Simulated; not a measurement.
`C=C[SiH]([SiH3])Cl` + H₂ → `C=C[SiH2]Cl` + SiH₄ at 600 K and 1 bar (hydrogenolysis of the Si–Si bond).

Program: an electronic-structure code. Geometries: PBE0-D4/def2-TZVP. ΔE: electronic, gas phase. CCSD(T)/CBS adds triple-zeta CCSD(T) − MP2 to the extrapolated MP2 energy (def2 sets, frozen cores). This one scheme is used for every species. One conformer a species, not always the lowest.

```csv
species,CCSD(T)/CBS energy (Eh),H − E (kJ/mol),S (J/(mol·K))
`C=C[SiH]([SiH3])Cl`,-1118.27749,277.9,492.7
H₂,-1.17544,43.9,150.8
`C=C[SiH2]Cl`,-827.99751,212.1,396.3
SiH₄,-291.46306,108.7,242.3
```

H − E and S are ideal-gas, rigid-rotor, harmonic terms from PBE0-D4/def2-TZVP, for one conformer and one mirror image of each species. For small species the MP2-based limit differs from directly extrapolated CCSD(T) by up to some mEh (0.8 for H₂); such offsets cancel only in part. 1 Eh = 2625.50 kJ/mol, R = 8.31446 J/(mol·K).

Task: By hand: ΔE, ΔH, ΔS and ΔG.

Result: ΔE = (-827.99751) + (-291.46306) − (-1118.27749) − (-1.17544) = -0.00764 Eh = -20.1 kJ/mol. Δ(H − E) = 212.1 + 108.7 − 277.9 − 43.9 = -1.0, so ΔH = -21.1 kJ/mol. ΔS = 396.3 + 242.3 − 492.7 − 150.8 = -4.9 J/(mol·K). ΔG = -21.1 − 600 × (-4.9)/1000 = -18.2 kJ/mol.

Task: By hand: the equilibrium constant, and the temperature at which ΔG would vanish if ΔH and ΔS stayed fixed.

Result: log₁₀ K = −ΔG/(RT ln 10) = 1.6. ΔG = 0 at ΔH/ΔS = 4306 K, far beyond where these terms or the molecules hold.

The number of gas molecules stays the same, so ΔS is small and ΔH decides. A doubt of 5 kJ/mol in ΔE shifts log₁₀ K by 0.4 here. Other conformers and mirror images would add mixing entropy, several J/(mol·K) or more a flexible species. These are equilibria of isolated gas molecules and say nothing of rates. Largest T1 diagnostic: 0.012 (customary marks: 0.02 for closed shells, 0.045 for open ones).

Wall times of runs on species here (2 to 12 atoms): PBE0-D4/def2-TZVP relaxation (4 runs), 0.15 to 43 s each; PBE0-D4/def2-TZVP vibrational analysis (4 runs), 0.15 s to 2.8 min each. They ran on 2 to 4 threads of Intel Xeon Platinum 8581C (where recorded). Some hosts were shared with other jobs. The program was a development build.
